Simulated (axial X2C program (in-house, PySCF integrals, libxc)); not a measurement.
# CnH: cheaper levels and CCSD(T), with spin–orbit coupling

Calculated with an in-house all-electron X2C program for linear molecules (integrals from PySCF). Two-component (2c) means X2C with spin–orbit coupling and atomic mean-field two-electron Coulomb and Gaunt terms. Basis: Cn dyall-cv3z [14s16p12d8f4g], H dyall-v3z [6s2p1d] (cores contracted in-house); Gaussian nuclei, density fitting, unrestricted open shells. Masses: Cn 285 u (mass number), H 1.008 u.

State: Ω = 1/2 (⟨Sz⟩ = 0.38, ⟨Lz⟩ = 0.12 at HF); fragments Cn + H.

| level | Re (Å) | ωe (cm⁻¹) | De (eV) |
| --- | --- | --- | --- |
| PBE0 | 1.649 | 1815.1 | 0.723 |
| HF | 1.618 | 1965.1 | 0.372 |
| CCSD | 1.638 | 1836.3 | 0.572 |
| PW91 | 1.680 | 1663.3 | 0.694 |

Correlated methods: 13 electrons correlated (number of frozen shells: Cn 6 s, 5 p, 3 d, 2 f; H none), 245 virtual spin orbitals or spinors in MP2, 110 natural virtuals in coupled cluster.

CCSD(T), same Hamiltonian and basis:

Re = 1.644 Å, ωe = 1796.7 cm⁻¹, De = 0.55 eV; T1 = 0.017 (Lee–Taylor normalisation).

(1) Give the differences from CCSD(T) in the columns below.

One determinant describes the state; a PBE0 search over occupations chose it and may have missed a lower one. De is counted from the lowest determinant-based energies of the atoms at the same level, without counterpoise correction. Density functionals use the spin component along the axis (collinear). Coupled cluster ran in a truncated set of natural virtual spinors; the MP2 energy of the rest was added. (T) has no such correction and the atoms are truncated less, which lowers De at CCSD(T) by a hundredth of an eV or more.

## Answers

(1) 

```json
{"level": "PBE0", "ΔRe (Å)": "0.005", "Δωe (cm⁻¹)": "18", "ΔDe (eV)": "0.17"}
{"level": "HF", "ΔRe (Å)": "-0.026", "Δωe (cm⁻¹)": "168", "ΔDe (eV)": "-0.18"}
{"level": "CCSD", "ΔRe (Å)": "-0.006", "Δωe (cm⁻¹)": "40", "ΔDe (eV)": "0.02"}
{"level": "PW91", "ΔRe (Å)": "0.036", "Δωe (cm⁻¹)": "-133", "ΔDe (eV)": "0.14"}
```

Cost: 4 timed runs behind this (inputs of 2 atoms) took 5.8 s to 2.1 min of wall time each, on one thread of Intel Xeon at 2.3 GHz. The hosts were shared, so the times are rough.
